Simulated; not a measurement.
System: AsH, net charge 0, triplet state. SMILES: [AsH]
Geometry: optimised at B3LYP-D3(BJ)/def2-TZVP.

Wanted: vertical ionisation energy (to the doublet state of charge +1; each state is the SCF solution reached for its spin), in eV. Correlated levels leave the core frozen; radicals and triplets are spin-unrestricted; no spin-orbit term is included. Frozen are the shells of the preceding noble gas and the d and f shells that filled before the atom's block. Non-relativistic. Basis-set limits of correlation are two-point, X^-3; Hartree-Fock from the larger set. [CCSD(T)-MP2]/basis is that difference in the basis named.

| level | program | vertical ionisation energy (eV) |
|---|---|---|
| HF/aug-cc-pVQZ | unnamed code | 9.22 |
| PBE/def2-TZVPD | unnamed code | 9.69 |
| B3LYP/def2-TZVPD | unnamed code | 9.69 |
| PBE0/def2-TZVPD | unnamed code | 9.76 |
| BHLYP/def2-TZVPD | unnamed code | ? |
| MP2/aug-cc-pVDZ | unnamed code | 9.57 |
| MP2/aug-cc-pVTZ | unnamed code | 9.65 |
| MP2/aug-cc-pVQZ | unnamed code | 9.68 |
| RI-MP2/def2-QZVPPD | unnamed code | 9.67 |
| RI-MP2/CBS(aug-cc-pVTZ,aug-cc-pVQZ) | unnamed code | 9.70 |
| RI-MP2/CBS(def2-TZVPPD,def2-QZVPPD) | unnamed code | 9.69 |
| SCS-MP2/def2-TZVPPD | unnamed code | ? |
| CCSD/def2-SVPD | unnamed code | 9.50 |
| CCSD/aug-cc-pVTZ | unnamed code | ? |
| CCSD/def2-QZVPPD | unnamed code | ? |
| CCSD/CBS(def2-TZVPPD,def2-QZVPPD) | unnamed code | 9.66 |
| CCSD(T)/def2-SVPD | unnamed code | ? |
| CCSD(T)/def2-QZVPPD | unnamed code | 9.67 |
| RI-MP2/CBS(def2-TZVPPD,def2-QZVPPD)+[CCSD(T)-MP2]/def2-SVPD | unnamed code | 9.66 |
| RI-MP2/CBS(def2-TZVPPD,def2-QZVPPD)+[CCSD(T)-MP2]/def2-QZVPPD | unnamed code | 9.70 |
| CCSD(T)/CBS(aug-cc-pVTZ,aug-cc-pVQZ) | unnamed code | 9.70 |

Question: Complete the blanks.

Answer: 
- BHLYP/def2-TZVPD, vertical ionisation energy (eV): 9.60
- SCS-MP2/def2-TZVPPD, vertical ionisation energy (eV): 9.49
- CCSD/aug-cc-pVTZ, vertical ionisation energy (eV): 9.62
- CCSD/def2-QZVPPD, vertical ionisation energy (eV): 9.63
- CCSD(T)/def2-SVPD, vertical ionisation energy (eV): 9.52
